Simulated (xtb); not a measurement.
Br2Zn, charge +2, singlet, geometry from GFN2-xTB of the parent state (such geometries of metal compounds can be far from the true shape) (a state made from the parent by changing its charge); GFN0-xTB run with xtb.

xtb was given this input:
```
$ xtb mol.xyz --gfn 0 --chrg 2 --uhf 0 --json

# file mol.xyz
3

Zn    -0.00812161    -0.01195013    -0.01326557
Br    -0.24664341     1.76351145    -1.42520509
Br     0.25360479    -1.75326848     1.43657557
```

Q: Predict the main parts of the log of this xtb run.

A: 
```
   ID    Z sym.   atoms
    1   30 Zn     1
    2   35 Br     2, 3

           -------------------------------------------------
          |                Calculation Setup                |
           -------------------------------------------------

           -------------------------------------------------
          |                 G F N 0 - x T B                 |
           -------------------------------------------------

          ...................................................
          :                      SETUP                      :
          :.................................................:
          :  # basis functions                  24          :
          :  # atomic orbitals                  22          :
          :  # shells                            8          :
          :  # electrons                        14          :
          :  electronic temp.          300.0000000     K    :
          :  accuracy                    1.0000000          :
          :  -> integral cutoff          0.2500000E+02      :
          :  -> integral neglect         0.1000000E-07      :
          ...................................................

         :::::::::::::::::::::::::::::::::::::::::::::::::::::
         ::                     SUMMARY                     ::
         :::::::::::::::::::::::::::::::::::::::::::::::::::::
         :: total energy              -3.662352239660 Eh    ::
         :: gradient norm              0.018592800765 Eh/a0 ::
         :: HOMO-LUMO gap              0.000009583807 eV    ::
         ::.................................................::
         :: H0 energy                 -7.299077879306 Eh    ::
         :: repulsion energy           0.008117215169 Eh    ::
         :: electrostat energy         3.629134391701 Eh    ::
         :: -> Gsolv                   0.000000000000 Eh    ::
         ::    -> Gsasa                0.000000000000 Eh    ::
         ::    -> Gshift               0.000000000000 Eh    ::
         :: dispersion energy         -0.000525967224 Eh    ::
         :: short-range corr.          0.000000000000 Eh    ::
         :: add. restraining           0.000000000000 Eh    ::
         :: total charge               2.000000000000 e     ::
         :::::::::::::::::::::::::::::::::::::::::::::::::::::

           -------------------------------------------------
          |                Property Printout                |
           -------------------------------------------------

    * Orbital Energies and Occupations

         #    Occupation            Energy/Eh            Energy/eV
      -------------------------------------------------------------
         1        2.0000           -0.7236272             -19.6909
         2        2.0000           -0.7169245             -19.5085
         3        2.0000           -0.4665566             -12.6957
         4        1.9997           -0.4378478             -11.9144
         5        1.9997           -0.4378464             -11.9144
         6        1.9976           -0.4359015             -11.8615
         7        1.0016           -0.4295166             -11.6877 (HOMO)
         8        1.0014           -0.4295162             -11.6877 (LUMO)
         9                         -0.2091147              -5.6903
        10                         -0.0578771              -1.5749
        11                         -0.0578012              -1.5729
        12                         -0.0065527              -0.1783
        13                         -0.0064814              -0.1764
        14                         -0.0064814              -0.1764
        15                         -0.0064620              -0.1758
        16                         -0.0064620              -0.1758
        17                         -0.0063549              -0.1729
        18                         -0.0063512              -0.1728
       ...                                ...                  ...
        22                          1.2975753              35.3088
      -------------------------------------------------------------
                  HL-Gap            0.0000004 Eh            0.0000 eV
             Fermi-level            0.0000000 Eh            0.0000 eV

     #   Z          covCN         q      C6AA      α(0)
     1  30 Zn       1.590     0.147   117.850    21.308
     2  35 Br       0.795     0.927   157.456    20.244
     3  35 Br       0.795     0.927   157.456    20.244

 Mol. C6AA /au·bohr⁶  :       1283.638537
 Mol. C8AA /au·bohr⁸  :      86645.419365
 Mol. α(0) /au        :         61.796098

Wiberg/Mayer (AO) data.
largest (>0.10) Wiberg bond orders for each atom

 ---------------------------------------------------------------------------
     #   Z sym  total        # sym  WBO       # sym  WBO       # sym  WBO
 ---------------------------------------------------------------------------
     1  30 Zn   1.775 --     3 Br   0.888     2 Br   0.888
     2  35 Br   1.323 --     1 Zn   0.888     3 Br   0.435
     3  35 Br   1.323 --     1 Zn   0.888     2 Br   0.435
 ---------------------------------------------------------------------------

Topologies differ in total number of bonds
Writing topology from bond orders to xtbtopo.mol

 dipole moment from electron density (au)
     X       Y       Z
  -0.0125  -0.0184  -0.0204  total (Debye):    0.077

           -------------------------------------------------
          | TOTAL ENERGY               -3.662352239660 Eh   |
          | GRADIENT NORM               0.018592800765 Eh/α |
          | HOMO-LUMO GAP               0.000009583807 eV   |
           -------------------------------------------------

normal termination of xtb
```
